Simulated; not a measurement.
Values are calculated unless marked as measured or tabulated.
Task: Orbital eigenvalues (eV) of neutral radium, [Rn] 7s2, of relativity; Dirac values are averaged over j with weights 2j + 1. Spin-unpolarised spherical Kohn-Sham, LDA (Slater exchange, Perdew-Wang correlation), point nucleus unless stated (finite: rms radius 5.7211 fm), a radial shooting solver on a logarithmic mesh with Libxc functionals. A level marked "c x" has the speed of light scaled by that factor.

shell  non-rel.
3p      -3622.5
3d      -3137.6
4s      -939.48
4p      -822.35
4d      -604.31
4f      -304.25
5s      -194.26
5p      -150.94
5d      -76.725
6s      -28.604
6p      -17.267
7s      -3.0964

Give the values at the level "Dirac".

Result: 
shell    Dirac  change of magnitude (%)
3p     -3944.9                    +8.90
3d     -3107.5                    -0.96
4s     -1159.8                   +23.45
4p     -898.48                    +9.26
4d     -589.83                    -2.40
4f     -271.35                   -10.81
5s     -241.41                   +24.27
5p     -162.09                    +7.39
5d     -68.815                   -10.31
6s     -34.957                   +22.21
6p     -17.106                    -0.93
7s     -3.4181                   +10.39

Timing: of two timed runs behind this, the shorter took 0.16 s of wall time and the longer 0.25 s, on one thread (processor not recorded).
